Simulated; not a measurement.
Reactions of `FCOC1=C[SiH2]1`.

Isolated molecules relaxed with PBE0-D4/def2-TZVP; ΔE leaves out vibrations. CCSD(T)/CBS is the MP2 limit (def2-TZVPP, def2-QZVPP) plus CCSD(T) − MP2 in def2-TZVPP, frozen cores. This one scheme is used for every species, atoms too. DFT in def2-TZVPP. B3LYP here is the variant with VWN-RPA as its local correlation; programs differ in this. Open shells (•) are unrestricted, without spin–orbit coupling. Spin–orbit coupling would lower the free atoms: a little for C, F, O, Si. For Br, Ge outer-core shells are correlated without core-valence functions, so the limit isn't a true one: a few kJ/mol of doubt a bond, and 10 to 20 or more in all where bonds break to atoms. Scalar relativity is left out up to krypton. One conformer a species, not always the lowest.

```tsv
reaction	B3LYP-D4 (kcal/mol)	ωB97X-V (kcal/mol)	CCSD(T)/CBS(def2) (kcal/mol)
`FCOC1=C[SiH2]1` + HBr → `BrC1=C[SiH2]1` + `OCF`	-1.6	-0.5	-2.6
`FCOC1=C[SiH2]1` → `CC1(F)[SiH2]C1=O`	1.7	3.6	3.7
`FCOC1=C[SiH2]1` → `C#C[SiH](F)OC`	-87.9	-83.6	-92.3
`FCOC1=C[SiH2]1` + `[NH2][GeH3]` → `[GeH3][NH]C1=C[SiH2]1` + `OCF`	-9.8	-8.7	-9.4
`FCOC1=C[SiH2]1` → 3 C• + F• + 5 H• + O• + Si•	1017.0	1023.5	1017.7
`FCOC1=C[SiH2]1` → `C/C(F)=C1\O[SiH2]1`	-22.6	-21.1	-21.9
```

Largest T1 diagnostic: 0.016, for `CC1(F)[SiH2]C1=O`.

Wall-clock times of runs on species here (2 to 12 atoms): PBE0-D4/def2-TZVPP single point (9 runs), 0.5 to 6 s each; CCSD(T)/def2-TZVPP single point (9 runs), 0.89 s to 5.6 min each. They ran on 2 to 4 threads of various AMD EPYC, Arm Neoverse and Intel Xeon processors (where recorded). Some hosts were shared, and the program was a development build.
